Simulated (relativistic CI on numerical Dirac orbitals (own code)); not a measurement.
Method of calculation: Dirac equation for one electron, model QED (radiative potential, 1s self-energy scaled to tabulated hydrogen-like ionisation energies) (own radial code, finite nucleus).

The strongest absorption lines from the ground level of an ion, among the configurations computed and to levels below about 113000 eV (vacuum wavelength in nm, gf): 0.01098 (0.0078), 0.01111 (0.014), 0.01135 (0.029), 0.01140 (0.013), 0.01192 (0.077), 0.01204 (0.037), 0.01386 (0.37), 0.01443 (0.23).

Q: Which ion is it?
A. Fr LXXXV
B. Ta LXXIII
C. Fr LXXXVII
D. Hg LXXX

A: C. Fr LXXXVII has 1 electrons and the ground level 1s 2S_1/2; the strongest line goes to 2p 2P°_3/2. The pattern of lines fixes the number of electrons, and along that sequence the line energies rise steadily with the charge (about as its square where n changes within one kind of shell, about linearly where n is kept but much faster in heavy ions where fine structure, which grows about as Z⁴, sets the gap, and irregularly where shells cross), which fixes Z. Configurations outside the model, such as inner-shell arrays, can give stronger lines.

Cost: a run of the calculation behind this took 1.3 s of wall time on one thread (processor not recorded).
